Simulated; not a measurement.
Computed with an electronic-structure code on PBE0-D4/def2-TZVP structures; ΔE is electronic, products minus reactants. CCSD(T)/CBS is the MP2 limit (def2-TZVPP, def2-QZVPP) plus CCSD(T) − MP2 in def2-TZVPP, frozen cores. This one scheme is used for every species. Each species was taken in one conformer, which may not be the lowest.

Reaction (formal exchange of groups at a B–S bond): `SBS` + `CCF` → `FCCBS` + H₂S

```tsv
level	ΔE (kcal/mol)
HF/CBS(def2)	17.5
MP2/CBS(def2)	18.9
```

**Question.** What does CCSD(T)/CBS give? (Estimate.)

**Answer.** Computed: +17.8 kcal/mol. The listed levels differ from it by -0.3, 1.1 kcal/mol.

Largest T1 diagnostic among the species: 0.014.

CCSD(T)/CBS has its own doubt, a few kJ/mol and more with outer-core shells, so smaller differences from it don't rank the levels.

Wall times of runs on species here: PBE0-D4/def2-TZVP vibrational analysis (3 runs), 2.9 to 46 s each. They ran on 2 threads (processor not recorded). Development build of the program.
